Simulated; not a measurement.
The input (input.yaml):

```yaml
crystal:
  periodic: [false, false, false]
  atoms:
    - { symbol: C, position_ang: [-0.528607, 1.574445, 0.085406] }
    - { symbol: S, position_ang: [1.006138, 0.618657, -0.03685] }
    - { symbol: C, position_ang: [0.369699, -0.877955, -0.963634] }
    - { symbol: Al, position_ang: [0.396681, -1.479079, 0.826365] }
    - { symbol: H, position_ang: [-0.348396, 2.445944, 0.71734] }
    - { symbol: H, position_ang: [-1.3368, 0.986451, 0.526928] }
    - { symbol: H, position_ang: [-0.84699, 1.921669, -0.900154] }
    - { symbol: H, position_ang: [1.12952, -1.168557, -1.686983] }
    - { symbol: H, position_ang: [-0.543671, -0.606909, -1.489005] }
    - { symbol: H, position_ang: [1.607663, -2.179679, 1.316384] }
    - { symbol: H, position_ang: [-0.839739, -1.292087, 1.624802] }
magnetization:
  spin_polarized: true
basis:
  gaussian: { orbitals: STO-3G }
hamiltonian:
  xc: { name: BHLYP }
  dispersion: d4
md:
  timestep: 0.5
  n_steps: 395
  ensemble: nve
  temperature: 2000.0
  initial_velocities: maxwell_boltzmann
  seed: 619584
  masses: [{ species: H, mass: 2.014 }]
```

Run as:

```bash
$ dft run input.yaml --threads 1 --pin off --max-ram 2048MiB --backend cpu --events-out ev --progress --plain --runs-dir out
```

Hardware: 1 thread of Arm Neoverse V1 (shared host).

Roughly how long does this run take, and how much memory?

19 min, with a peak of 0.13 GiB, for 396 ionic steps.
